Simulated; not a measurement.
The numbers below are computed, except where a source is named.
All-electron atom: the curium ion Cm+ in [Xe] 4f14 5d10 5f7.25 6s1.75 6p6 7s2 (fractional occupations, a model configuration). Level of theory: scalar-relativistic Kohn-Sham, r2SCAN, spin-polarised, spherical densities, finite nucleus; open shells are filled with parallel spins first (spin-orbit coupling, left out, can overturn this in heavy ions); meta-GGA in the generalised Kohn-Sham scheme; Fermi nuclear charge, rms radius 5.8153 fm (a radial shooting solver on a logarithmic mesh with Libxc functionals).

Local quantities along the radius. ELF = 1/(1 + alpha^2) is the electron localisation function; alpha = (tau - tau_W)/tau_unif compares the Pauli kinetic energy density with that of the uniform gas (summed over spins); -r V(r) is the screened charge that the Kohn-Sham potential of spin up presents (atomic units); 4 pi r^2 rho is in e/bohr; s = |grad rho|/(2 (3 pi^2)^(1/3) rho^(4/3)) is the reduced gradient. tau is taken from the large components.

| r (bohr) | ELF | alpha | -r V(r) | 4 pi r^2 rho | s |
|---|---|---|---|---|---|
| 0.000616 | 1.000 | 0.01660 | 95.64 | 14.82 | 1.207 |
| 0.0007229 | 1.000 | 0.01763 | 95.57 | 18.30 | 1.107 |
| 0.0008415 | 1.000 | 0.01880 | 95.48 | 22.26 | 1.023 |
| 0.0009876 | 1.000 | 0.02029 | 95.38 | 27.24 | 0.9468 |
| 0.001159 | 1.000 | 0.02211 | 95.26 | 33.15 | 0.8810 |
| 0.00136 | 0.999 | 0.02436 | 95.12 | 40.09 | 0.8253 |
| 0.001596 | 0.999 | 0.02718 | 94.95 | 48.14 | 0.7787 |
| 0.001873 | 0.999 | 0.03078 | 94.76 | 57.33 | 0.7408 |
| 0.00218 | 0.999 | 0.03517 | 94.55 | 67.08 | 0.7121 |
| 0.002559 | 0.998 | 0.04122 | 94.28 | 78.27 | 0.6895 |
| 0.003003 | 0.998 | 0.04936 | 93.98 | 90.16 | 0.6744 |
| 0.003524 | 0.996 | 0.06057 | 93.63 | 102.3 | 0.6664 |
| 0.004135 | 0.994 | 0.07641 | 93.22 | 114.1 | 0.6656 |
| 0.004852 | 0.990 | 0.09940 | 92.75 | 124.7 | 0.6719 |
| 0.005649 | 0.983 | 0.1317 | 92.25 | 132.9 | 0.6842 |
| 0.006629 | 0.967 | 0.1834 | 91.63 | 138.6 | 0.7029 |
| 0.007779 | 0.935 | 0.2646 | 90.94 | 140.7 | 0.7252 |
| 0.009129 | 0.866 | 0.3931 | 90.14 | 139.1 | 0.7458 |
| 0.01071 | 0.741 | 0.5917 | 89.19 | 134.5 | 0.7542 |
| 0.01257 | 0.568 | 0.8722 | 88.07 | 128.4 | 0.7326 |
| 0.01464 | 0.420 | 1.174 | 86.89 | 123.8 | 0.6665 |
| 0.01718 | 0.341 | 1.390 | 85.59 | 123.3 | 0.5460 |
| 0.02016 | 0.354 | 1.351 | 84.12 | 129.8 | 0.4088 |
| 0.02365 | 0.453 | 1.099 | 82.44 | 143.9 | 0.3113 |
| 0.02776 | 0.595 | 0.8247 | 80.64 | 163.0 | 0.2813 |
| 0.03231 | 0.702 | 0.6513 | 78.69 | 180.4 | 0.3051 |
| 0.03792 | 0.746 | 0.5831 | 76.39 | 190.7 | 0.3623 |
| 0.0445 | 0.710 | 0.6398 | 73.86 | 187.8 | 0.4295 |
| 0.05222 | 0.580 | 0.8516 | 71.06 | 173.4 | 0.4742 |
| 0.06128 | 0.413 | 1.193 | 68.00 | 157.1 | 0.4440 |
| 0.07191 | 0.350 | 1.363 | 64.69 | 151.4 | 0.3209 |
| 0.08372 | 0.437 | 1.135 | 61.55 | 161.1 | 0.2151 |
| 0.09825 | 0.606 | 0.8057 | 58.02 | 178.7 | 0.2113 |
| 0.1153 | 0.701 | 0.6529 | 54.23 | 185.3 | 0.2923 |
| 0.1353 | 0.655 | 0.7253 | 50.19 | 168.4 | 0.4002 |
| 0.1588 | 0.457 | 1.091 | 45.96 | 137.4 | 0.4515 |
| 0.1863 | 0.311 | 1.488 | 41.62 | 117.0 | 0.3278 |
| 0.2169 | 0.406 | 1.209 | 37.85 | 120.4 | 0.1691 |
| 0.2545 | 0.625 | 0.7741 | 33.82 | 134.2 | 0.1788 |
| 0.2987 | 0.716 | 0.6294 | 29.84 | 132.3 | 0.3009 |
| 0.3505 | 0.648 | 0.7372 | 25.95 | 105.7 | 0.4542 |
| 0.4114 | 0.431 | 1.150 | 22.31 | 71.94 | 0.5533 |
| 0.4789 | 0.298 | 1.536 | 19.29 | 51.88 | 0.4524 |
| 0.562 | 0.429 | 1.153 | 16.43 | 45.86 | 0.2844 |
| 0.6595 | 0.623 | 0.7781 | 13.89 | 43.95 | 0.3078 |
| 0.7739 | 0.628 | 0.7694 | 11.45 | 37.63 | 0.4183 |
| 0.9082 | 0.519 | 0.9627 | 9.292 | 28.40 | 0.5072 |
| 1.066 | 0.436 | 1.137 | 7.523 | 20.65 | 0.5246 |
| 1.241 | 0.457 | 1.089 | 6.154 | 15.72 | 0.5192 |
| 1.456 | 0.527 | 0.9479 | 4.997 | 11.77 | 0.5810 |
| 1.709 | 0.529 | 0.9427 | 4.052 | 8.127 | 0.7325 |
| 2.005 | 0.418 | 1.180 | 3.256 | 4.982 | 0.9408 |
| 2.353 | 0.249 | 1.739 | 2.667 | 2.819 | 1.119 |
| 2.761 | 0.169 | 2.214 | 2.284 | 1.649 | 1.133 |
| 3.215 | 0.255 | 1.711 | 2.138 | 1.102 | 1.086 |
| 3.772 | 0.547 | 0.9100 | 2.067 | 0.7409 | 1.263 |
| 4.427 | 0.827 | 0.4569 | 1.873 | 0.4397 | 1.773 |
| 5.195 | 0.938 | 0.2560 | 1.631 | 0.2080 | 2.755 |
| 6.097 | 0.970 | 0.1767 | 1.351 | 0.07381 | 4.644 |
| 7.154 | 0.974 | 0.1629 | 0.7453 | 0.01879 | 8.559 |
| 8.329 | 0.956 | 0.2136 | -0.1468 | 0.003638 | 16.84 |
| 9.774 | 0.865 | 0.3958 | -0.08080 | 0.0004341 | 38.65 |

On this mesh the ELF has minima near r = 0.017, 0.072, 0.19, 0.48, 1.1, 2.8 bohr, which separate the shells, and maxima near 0.038 (0.75), 0.12 (0.70), 0.30 (0.72), 0.77 (0.63), 1.7 (0.53), 7.2 (0.97).

The calculation behind this took 0.35 s of wall time on one thread (processor not recorded).
